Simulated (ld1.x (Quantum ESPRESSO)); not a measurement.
Pseudopotential generation for Si: TM, PBE, scalar-relativistic.

ld1.x (Quantum ESPRESSO) 7.5 was run on this input:

```
&input
   title='Si', zed=14., rel=1, dft='PBE', iswitch=3,
   config='[Ne] 3s2 3p1 3d-2',
   nld=3, rlderiv=1.75, eminld=-3.0, emaxld=5.0, deld=0.02
 /
 &inputp
   pseudotype=2, tm=.true., lloc=2,
   nlcc=.true.,
   file_pseudopw='Si.UPF', file_wfcaegen='ae.wfc', file_wfcncgen='nc.wfc', file_beta='beta', file_chi='chi'
 /
3
3S  1  0   2.00   0.00  1.20  1.20  0.0
3P  2  1   1.00   0.00  1.60  1.60  0.0
3D  3  2  -2.00  -0.15  1.20  1.20  0.0
 &test
   configts(1)='3s2 3p1'
 /
```

Command:

```bash
ld1.x < Si.in > Si.out
```

Output (shortened: banner, matrices, multipoles, cross overlaps and the repeated all-electron block are left out):

```
Program LD1 v.7.5
     --------------------------- All-electron run ----------------------------

     Si
     scalar relativistic calculation

     atomic number is 14.00
     dft =PBE   lsd =0 sic =0 latt =0  beta=0.20 tr2=1.0E-14
     Exchange-correlation= PBE
                           (   1   4   3   4   0   0   0)
     mesh =1141 r(mesh) = 100.57892 a.u. xmin = -7.00 dx = 0.01250
     1 Ry =  13.60569312 eV, c = 137.03599908

     n l     nl                  e(Ry)          e(Ha)          e(eV)
     1 0     1S 1( 2.00)      -131.9758       -65.9879     -1795.6218
     2 0     2S 1( 2.00)       -10.9514        -5.4757      -149.0015
     2 1     2P 1( 6.00)        -7.7229        -3.8615      -105.0759
     3 0     3S 1( 2.00)        -1.3990        -0.6995       -19.0343
     3 1     3P 1( 1.00)        -0.8567        -0.4283       -11.6559

     final scf error:  3.2E-15 reached in  28 iterations

     Etot =    -579.105988 Ry,    -289.552994 Ha,   -7879.138356 eV

     Ekin =     580.576913 Ry,     290.288457 Ha,    7899.151317 eV
     Encl =   -1373.972138 Ry,    -686.986069 Ha,  -18693.843272 eV
     Eh   =     255.124181 Ry,     127.562090 Ha,    3471.141310 eV
     Exc  =     -40.834944 Ry,     -20.417472 Ha,    -555.587712 eV

     normalization and overlap integrals

     s(1S/1S) =  1.000000  <r> =   0.1113  <r2> =    0.0167  r(max) =   0.0723
     s(2S/2S) =  1.000000  <r> =   0.5677  <r2> =    0.3853  r(max) =   0.4543
     s(2P/2P) =  1.000000  <r> =   0.5372  <r2> =    0.3642  r(max) =   0.3861
     s(3S/3S) =  1.000000  <r> =   2.0573  <r2> =    4.8819  r(max) =   1.7523
     s(3P/3P) =  1.000000  <r> =   2.4582  <r2> =    7.0824  r(max) =   2.0359

     ------------------------ End of All-electron run ------------------------

     --------------------- Generating NC pseudopotential ---------------------

      Generating local pot.: lloc=2, matching radius rcloc =   1.2000

      Computing core charge for nlcc:

       r > 1.13 : true rho core
       r < 1.13 : rho core = a sin(br)/r    a=   2.78  b=   2.40

      Integrated core pseudo-charge :   1.67

      Wfc   3S  rcut= 1.204  Using Troullier-Martins method

      Wfc   3P  rcut= 1.586  Using Troullier-Martins method

     ------------------- End of pseudopotential generation -------------------

     Computing logarithmic derivative in   1.74144
     Computing logarithmic derivative in   1.74144
     Computing the partial wave expansion
     R is outside the sphere for l=    0 j= 0.00
     R is outside the sphere for l=    1 j= 0.00
       no projector for channel:   2

     ---------------------- Testing the pseudopotential ----------------------

     Si
     scalar relativistic calculation

     atomic number is 14.00   valence charge is  4.00
     dft =PBE   lsd =0 sic =0 latt =0  beta=0.20 tr2=1.0E-14
     mesh =1141 r(mesh) = 100.57892 xmin = -7.00 dx = 0.01250

     n l     nl             e AE (Ry)        e PS (Ry)    De AE-PS (Ry)
     1 0     3S   1( 2.00)       -1.39899       -1.39898       -0.00001
     2 1     3P   1( 1.00)       -0.85670       -0.85669       -0.00000

     eps = 1.1E-16  iter =  4

     Etot =    -579.105988 Ry,    -289.552994 Ha,   -7879.138356 eV
     Etotps =    -8.718299 Ry,      -4.359150 Ha,    -118.618502 eV

     Ekin =       2.291358 Ry,       1.145679 Ha,      31.175520 eV
     Encl =     -13.412564 Ry,      -6.706282 Ha,    -182.487232 eV
     Ehrt =       3.703546 Ry,       1.851773 Ha,      50.389313 eV
     Ecxc =      -3.466724 Ry,      -1.733362 Ha,     -47.167182 eV
     (Ecc =      -1.733849 Ry,      -0.866925 Ha,     -23.590223 eV)
     Epseu=       2.166084 Ry,       1.083042 Ha,      29.471079 eV

     ---------------------- End of pseudopotential test ----------------------
```

Note: ghost state, extra bound levels that the all-electron valence spectrum of the same l lacks: s at -28.3 eV. A true bound ghost makes a file unfit for plane-wave use.

Generation and configuration tests took about 1.2 s on one core of a shared server CPU.

Transferability test of the new file with ld1.x, input:

```
&input
   title='Si', zed=14., rel=1, dft='PBE', iswitch=2,
   config='[Ne] 3s2 3p1 3d-2'
 /
 &test
   file_pseudo='Si.UPF', nconf=8,
   configts(1)='3s2 3p1',
   configts(2)='3s2 3p2',
   configts(3)='3s2 3p0',
   configts(4)='3s1 3p0',
   configts(5)='3s1 3p2',
   configts(6)='3s2 3p1.5',
   configts(7)='3s0 3p4',
   configts(8)='3s1 3p3'
 /
```

```bash
ld1.x < Si.test.in > Si.test.out
```

Pseudopotential blocks of its output, shortened (energy terms left out):

```
     ---------------------- Testing the pseudopotential ----------------------

     n l     nl             e AE (Ry)        e PS (Ry)    De AE-PS (Ry)
     1 0     3S   1( 2.00)       -1.39899       -1.39898       -0.00001
     2 1     3P   1( 1.00)       -0.85670       -0.85669       -0.00000

     eps = 1.1E-16  iter =  4

     Etot =    -579.105988 Ry,    -289.552994 Ha,   -7879.138356 eV
     Etotps =    -8.718299 Ry,      -4.359150 Ha,    -118.618502 eV

     ---------------------- End of pseudopotential test ----------------------

          ---------------------- Testing the pseudopotential ----------------------

     n l     nl             e AE (Ry)        e PS (Ry)    De AE-PS (Ry)
     1 0     3S   1( 2.00)       -0.79473       -0.79174       -0.00299
     2 1     3P   1( 2.00)       -0.29996       -0.29924       -0.00073

     eps = 7.5E-15  iter = 17

     Etot =    -579.674871 Ry,    -289.837436 Ha,   -7886.878407 eV
     Etotps =    -9.286579 Ry,      -4.643289 Ha,    -126.350341 eV
     dEtot_ae =      -0.568883 Ry
     dEtot_ps =      -0.568280 Ry,   Delta E=      -0.000604 Ry

     ---------------------- End of pseudopotential test ----------------------

          ---------------------- Testing the pseudopotential ----------------------

     n l     nl             e AE (Ry)        e PS (Ry)    De AE-PS (Ry)
     1 0     3S   1( 2.00)       -2.09735       -2.10273        0.00539  !
     2 1     3P   1( 0.00)       -1.50702       -1.51213        0.00512  !

     eps = 1.8E-17  iter =  9

     Etot =    -577.930541 Ry,    -288.965270 Ha,   -7863.145587 eV
     Etotps =    -7.540744 Ry,      -3.770372 Ha,    -102.597049 eV
     dEtot_ae =       1.175447 Ry
     dEtot_ps =       1.177555 Ry,   Delta E=      -0.002108 Ry

     ---------------------- End of pseudopotential test ----------------------

          ---------------------- Testing the pseudopotential ----------------------

     n l     nl             e AE (Ry)        e PS (Ry)    De AE-PS (Ry)
     1 0     3S   1( 1.00)       -2.90231       -2.90148       -0.00083
     2 1     3P   1( 0.00)       -2.26278       -2.27141        0.00863  !

     eps = 2.0E-15  iter =  7

     Etot =    -575.433693 Ry,    -287.716847 Ha,   -7829.174246 eV
     Etotps =    -5.039977 Ry,      -2.519989 Ha,     -68.572387 eV
     dEtot_ae =       3.672294 Ry
     dEtot_ps =       3.678322 Ry,   Delta E=      -0.006027 Ry

     ---------------------- End of pseudopotential test ----------------------

          ---------------------- Testing the pseudopotential ----------------------

     n l     nl             e AE (Ry)        e PS (Ry)    De AE-PS (Ry)
     1 0     3S   1( 1.00)       -1.45287       -1.45353        0.00066
     2 1     3P   1( 2.00)       -0.90305       -0.90353        0.00048

     eps = 2.5E-15  iter =  7

     Etot =    -578.559853 Ry,    -289.279926 Ha,   -7871.707807 eV
     Etotps =    -8.171891 Ry,      -4.085945 Ha,    -111.184236 eV
     dEtot_ae =       0.546135 Ry
     dEtot_ps =       0.546408 Ry,   Delta E=      -0.000273 Ry

     ---------------------- End of pseudopotential test ----------------------

          ---------------------- Testing the pseudopotential ----------------------

     n l     nl             e AE (Ry)        e PS (Ry)    De AE-PS (Ry)
     1 0     3S   1( 2.00)       -1.08246       -1.08057       -0.00189
     2 1     3P   1( 1.50)       -0.56422       -0.56346       -0.00076

     eps = 1.6E-15  iter =  9

     Etot =    -579.460145 Ry,    -289.730073 Ha,   -7883.956911 eV
     Etotps =    -9.072243 Ry,      -4.536121 Ha,    -123.434154 eV
     dEtot_ae =      -0.354157 Ry
     dEtot_ps =      -0.353944 Ry,   Delta E=      -0.000213 Ry

     ---------------------- End of pseudopotential test ----------------------

          ---------------------- Testing the pseudopotential ----------------------

     n l     nl             e AE (Ry)        e PS (Ry)    De AE-PS (Ry)
     1 0     3S   1( 0.00)       -0.89898       -0.89895       -0.00003
     2 1     3P   1( 4.00)       -0.38210       -0.38201       -0.00010

     eps = 2.4E-16  iter =  9

     Etot =    -578.662175 Ry,    -289.331088 Ha,   -7873.099979 eV
     Etotps =    -8.274220 Ry,      -4.137110 Ha,    -112.576504 eV
     dEtot_ae =       0.443813 Ry
     dEtot_ps =       0.444079 Ry,   Delta E=      -0.000266 Ry

     ---------------------- End of pseudopotential test ----------------------

          ---------------------- Testing the pseudopotential ----------------------

     n l     nl             e AE (Ry)        e PS (Ry)    De AE-PS (Ry)
     1 0     3S   1( 1.00)       -0.84977       -0.85016        0.00040
     2 1     3P   1( 3.00)       -0.34314       -0.34330        0.00015

     eps = 3.6E-15  iter =  9

     Etot =    -579.174028 Ry,    -289.587014 Ha,   -7880.064086 eV
     Etotps =    -8.786362 Ry,      -4.393181 Ha,    -119.544551 eV
     dEtot_ae =      -0.068040 Ry
     dEtot_ps =      -0.068063 Ry,   Delta E=       0.000023 Ry

     ---------------------- End of pseudopotential test ----------------------
```
